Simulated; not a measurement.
Species: neutral nobelium. Configuration: [Rn] 5f14 7s1.75 6d0.25 (fractional occupations, a model configuration).

All-electron calculation, scalar-relativistic Kohn-Sham, r2SCAN, spin-polarised, spherical densities, finite nucleus; open shells are filled with parallel spins first (spin-orbit coupling, left out, can overturn this in heavy ions); meta-GGA in the generalised Kohn-Sham scheme; Fermi nuclear charge, rms radius 5.9 fm (estimated from 0.836 A^(1/3) + 0.57 fm). Program: a radial shooting solver on a logarithmic mesh with Libxc functionals.

Energy parts (eV):
part                       energy
total                  -994468.92
kinetic                1229045.63
electron-nucleus      -2572908.78
Hartree                 364949.52
exchange-correlation    -15555.29

Orbitals (lengths in bohr, moments of r in powers of bohr; <r^-3> diverges for s and p1/2; r(max) is where P^2 peaks):
\begin{tabular}{lrrrrr}
orbital & occ. & eigenvalue (eV) & r(max) & <r^-3> & <r> \\ \hline
1s up & 1 & -150095.4 & 0.006631 & - & 0.01161 \\
1s down & 1 & -150095.4 & 0.006631 & - & 0.01161 \\
2s up & 1 & -29283.06 & 0.04083 & - & 0.04868 \\
2s down & 1 & -29283.06 & 0.04083 & - & 0.04868 \\
2p up & 3 & -23306.93 & 0.03612 & 74760 & 0.04691 \\
2p down & 3 & -23306.93 & 0.03612 & 74760 & 0.04691 \\
3s down & 1 & -7642.706 & 0.1165 & - & 0.1260 \\
3s up & 1 & -7642.704 & 0.1165 & - & 0.1260 \\
3p down & 3 & -6017.299 & 0.1220 & 18940 & 0.1328 \\
3p up & 3 & -6017.297 & 0.1220 & 18940 & 0.1328 \\
3d down & 5 & -4824.512 & 0.1005 & 1884 & 0.1216 \\
3d up & 5 & -4824.512 & 0.1005 & 1884 & 0.1216 \\
4s up & 1 & -2065.036 & 0.2584 & - & 0.2701 \\
4s down & 1 & -2065.035 & 0.2584 & - & 0.2701 \\
4p up & 3 & -1535.253 & 0.2812 & 5260 & 0.2955 \\
4p down & 3 & -1535.251 & 0.2812 & 5260 & 0.2955 \\
4d up & 5 & -1078.330 & 0.2838 & 487.1 & 0.3054 \\
4d down & 5 & -1078.327 & 0.2838 & 487.1 & 0.3054 \\
4f up & 7 & -622.9461 & 0.2425 & 112.6 & 0.2946 \\
4f down & 7 & -622.9450 & 0.2425 & 112.6 & 0.2946 \\
5s down & 1 & -477.5268 & 0.5250 & - & 0.5476 \\
5s up & 1 & -477.5263 & 0.5249 & - & 0.5476 \\
5p down & 3 & -307.8368 & 0.5890 & 1359 & 0.6223 \\
5p up & 3 & -307.8335 & 0.5890 & 1359 & 0.6223 \\
5d down & 5 & -149.6851 & 0.6544 & 106.9 & 0.7166 \\
5d up & 5 & -149.6821 & 0.6544 & 106.9 & 0.7166 \\
6s up & 1 & -65.2539 & 1.100 & - & 1.211 \\
6s down & 1 & -65.2432 & 1.100 & - & 1.211 \\
6p up & 3 & -26.7165 & 1.352 & 194.0 & 1.563 \\
6p down & 3 & -26.6511 & 1.352 & 194.9 & 1.559 \\
5f up & 7 & -6.1519 & 0.7830 & 13.19 & 1.056 \\
5f down & 7 & -6.1312 & 0.7829 & 13.21 & 1.053 \\
7s up & 1 & -4.4636 & 3.181 & - & 3.806 \\
7s down & 0.75 & -4.0738 & 3.208 & - & 3.860 \\
7p up & 0 & -0.8904 & 4.744 & 8.096 & 6.170 \\
7p down & 0 & -0.3751 & 4.546 & 10.17 & 5.315 \\
6d up & 0.25 & -0.3220 & 2.498 & 2.275 & 4.622 \\
\end{tabular}

The highest occupied level is 6d up at -0.322 eV. The configuration is held as typed, so some empty levels lie below it. The spin density at the nucleus is 77.16 e/bohr^3 (1s 0.37, 2s -0.01, 3s 0.22, 4s -0.04, 5s 0.54, 6s -1.90, 7s 77.98). Summed over all electrons, <r^2> = 88.79 bohr^2, which gives a Langevin (diamagnetic) susceptibility term of -70.3 x 10^-6 cm^3/mol.

The calculation behind this took 0.35 s of wall time on one thread (processor not recorded).
